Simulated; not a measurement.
Trial structure: Mo(O)Cl3, multiplicity 4.

```xyz
5

Mo     0.3232    -0.0401     0.0753
O      1.5319    -0.7195    -0.8204
Cl     0.4799     1.0062     1.9837
Cl    -0.9119     1.2149    -1.3541
Cl    -1.4231    -1.4615     0.1155
```
Charge 0, spin multiplicity 4.

Q: What does the optimisation end at, by B3LYP (VWN5)/def2-TZVP with def2 ECPs, unrestricted?

A: After 8 energy evaluations the energy has fallen by 98.6 kJ/mol and the intended bonds are there, in a shape that is four-coordinate with largest angles of 125° and 124°, with a short Cl···Cl contact of 2.68 Å. The end point (C1, close to Cs): not proven a minimum (small imaginary modes left: 14i cm⁻¹).

Final distances Mo1–O2 1.662 Å, Mo1–Cl3 2.296 Å, Mo1–Cl4 2.471 Å, Mo1–Cl5 2.467 Å; angles at Mo1 66, 110, 111, 114, 124, 125°.

At this level the state lies 246.6 kJ/mol above the end found at multiplicity 2. At the end point <S²> = 3.77. Spin–orbit coupling is left out, which matters for heavy atoms. Bonds are judged by distance (1.2 times the sum of covalent radii, 1.32 for bridging hydrogen, 1.5 where pieces are held stiffly; atoms across a flat four-ring of two O, N, S or halogen bridges, and doubly bridged s-block atoms, are not joined).
